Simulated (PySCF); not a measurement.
PySCF input (M06-2X/def2-TZVPD):

```python
from pyscf import gto, scf, dft

mol = gto.M(
    atom='''
    F    -0.00000000    0.00000000   -0.00000000
    F     1.21776579    1.56516803    1.50830038
    H     0.74820424    0.96165073    0.92671083
    F    -2.45524065    0.31031914    0.28839191
    H    -1.50851788    0.19066236    0.17719011
    F     0.62453268    0.47153360   -2.36543644
    H     0.38371746    0.28971370   -1.45334151
    F     0.61294219   -2.34702077    0.56874415
    H     0.37659618   -1.44202679    0.34944058
    ''',
    basis='def2-tzvpd',
    charge=-1,
    spin=0,
    verbose=4,
)

mf = dft.RKS(mol, xc='m062x').density_fit(auxbasis='def2-universal-jkfit')
mf.grids.level = 4
mf.conv_tol = 1e-9
mf.max_cycle = 100
mf.max_memory = 1500
mf.kernel()
if not mf.converged:
    mf = mf.newton()
    mf.kernel(mf.make_rdm1())
mf.analyze()
```

End of the output:

```
Extra cycle  E= -501.852199645494  delta_E= 1.02e-12  |g|= 9.59e-07  |ddm|= 4.24e-06
converged SCF energy = -501.852199645494
**** SCF Summaries ****
Total Energy =                        -501.852199645494352
Nuclear Repulsion Energy =             182.728150812989242
One-electron Energy =                -1074.594181197063335
Two-electron Energy =                  390.013830738579713
Two-electron Coulomb Energy =          443.893514581699321
DFT Exchange-Correlation Energy =      -53.879683843119594
HOMO-LUMO gap [eV] =                    13.351011952314648
**** MO energy ****
MO #1   energy= -25.0543262355059  occ= 2
MO #2   energy= -25.0543261055538  occ= 2
MO #3   energy= -25.0543257390632  occ= 2
MO #4   energy= -25.0543253926765  occ= 2
MO #5   energy= -25.0503792996831  occ= 2
MO #6   energy= -1.16558375834128  occ= 2
MO #7   energy= -1.15398213299533  occ= 2
MO #8   energy= -1.1539812917369   occ= 2
MO #9   energy= -1.1539808805684   occ= 2
MO #10  energy= -1.11134064373048  occ= 2
MO #11  energy= -0.478345777370599 occ= 2
MO #12  energy= -0.478345556282746 occ= 2
MO #13  energy= -0.478345289434518 occ= 2
MO #14  energy= -0.449891817537312 occ= 2
MO #15  energy= -0.345808901248636 occ= 2
MO #16  energy= -0.345808069531255 occ= 2
MO #17  energy= -0.345807422376048 occ= 2
MO #18  energy= -0.339043025403391 occ= 2
MO #19  energy= -0.339042570145259 occ= 2
MO #20  energy= -0.336796800990895 occ= 2
MO #21  energy= -0.336796584037621 occ= 2
MO #22  energy= -0.336795954812328 occ= 2
MO #23  energy= -0.323909669888098 occ= 2
MO #24  energy= -0.323909406481476 occ= 2
MO #25  energy= -0.323908877809367 occ= 2
MO #26  energy= 0.166731765871989  occ= 0
MO #27  energy= 0.166732547223852  occ= 0
MO #28  energy= 0.166734313226536  occ= 0
MO #29  energy= 0.197053664806923  occ= 0
MO #30  energy= 0.20207696375796   occ= 0
MO #31  energy= 0.202077999373379  occ= 0
MO #32  energy= 0.202080111233446  occ= 0
MO #33  energy= 0.215793855191057  occ= 0
MO #34  energy= 0.215794101128108  occ= 0
MO #35  energy= 0.225576989061619  occ= 0
MO #36  energy= 0.258530073780817  occ= 0
MO #37  energy= 0.258530289888785  occ= 0
MO #38  energy= 0.258530452180215  occ= 0
MO #39  energy= 0.306631116582978  occ= 0
MO #40  energy= 0.306631674846972  occ= 0
MO #41  energy= 0.30663434981267   occ= 0
MO #42  energy= 0.386437539056282  occ= 0
MO #43  energy= 0.386437884639986  occ= 0
MO #44  energy= 0.38643898501606   occ= 0
MO #45  energy= 0.393822279823858  occ= 0
MO #46  energy= 0.413269386308662  occ= 0
MO #47  energy= 0.413272296157299  occ= 0
MO #48  energy= 0.461693089455728  occ= 0
MO #49  energy= 0.461697143143061  occ= 0
MO #50  energy= 0.461706438514832  occ= 0
MO #51  energy= 0.538014195450841  occ= 0
MO #52  energy= 0.538014961067577  occ= 0
MO #53  energy= 0.538016825881975  occ= 0
MO #54  energy= 0.551745594541753  occ= 0
MO #55  energy= 0.551746109398711  occ= 0
MO #56  energy= 0.551748588231673  occ= 0
MO #57  energy= 0.614825294170394  occ= 0
MO #58  energy= 0.614829331111319  occ= 0
MO #59  energy= 0.614830155940117  occ= 0
MO #60  energy= 0.627094486277898  occ= 0
MO #61  energy= 0.650364690111325  occ= 0
MO #62  energy= 0.650366332518927  occ= 0
MO #63  energy= 0.650367565745717  occ= 0
MO #64  energy= 0.656769543334543  occ= 0
MO #65  energy= 0.684340506905981  occ= 0
MO #66  energy= 0.684340850709758  occ= 0
MO #67  energy= 0.695887919868056  occ= 0
MO #68  energy= 0.695893052782004  occ= 0
MO #69  energy= 0.695895048945227  occ= 0
MO #70  energy= 0.711017108509973  occ= 0
MO #71  energy= 0.711017727525372  occ= 0
MO #72  energy= 0.711017937462283  occ= 0
MO #73  energy= 0.727384834252792  occ= 0
MO #74  energy= 0.727391377160559  occ= 0
MO #75  energy= 0.789880218322845  occ= 0
MO #76  energy= 0.789881570246751  occ= 0
MO #77  energy= 0.789881940788717  occ= 0
MO #78  energy= 0.869472992615207  occ= 0
MO #79  energy= 0.869479975873743  occ= 0
MO #80  energy= 0.894897024803107  occ= 0
MO #81  energy= 0.897018656064438  occ= 0
MO #82  energy= 0.897019337826281  occ= 0
MO #83  energy= 0.897020258621928  occ= 0
MO #84  energy= 0.993545086667769  occ= 0
MO #85  energy= 0.993549851481254  occ= 0
MO #86  energy= 0.993554291281555  occ= 0
MO #87  energy= 1.00948145934905   occ= 0
MO #88  energy= 1.03107465680959   occ= 0
MO #89  energy= 1.03107667770556   occ= 0
MO #90  energy= 1.03107853765391   occ= 0
MO #91  energy= 1.16947161425395   occ= 0
MO #92  energy= 1.16947291912193   occ= 0
MO #93  energy= 1.16947681865522   occ= 0
MO #94  energy= 1.17319482531895   occ= 0
MO #95  energy= 1.17319541381204   occ= 0
MO #96  energy= 1.17319704291489   occ= 0
MO #97  energy= 1.19977125873068   occ= 0
MO #98  energy= 1.19977786222411   occ= 0
MO #99  energy= 1.27979672437503   occ= 0
MO #100 energy= 1.31454477501989   occ= 0
MO #101 energy= 1.31454555872448   occ= 0
MO #102 energy= 1.31454971074347   occ= 0
MO #103 energy= 1.41261573226935   occ= 0
MO #104 energy= 1.45242004350442   occ= 0
MO #105 energy= 1.45242241963692   occ= 0
MO #106 energy= 1.4524237443438    occ= 0
MO #107 energy= 1.49522643564068   occ= 0
[...]
```

It need not be the lowest isomer of its formula.
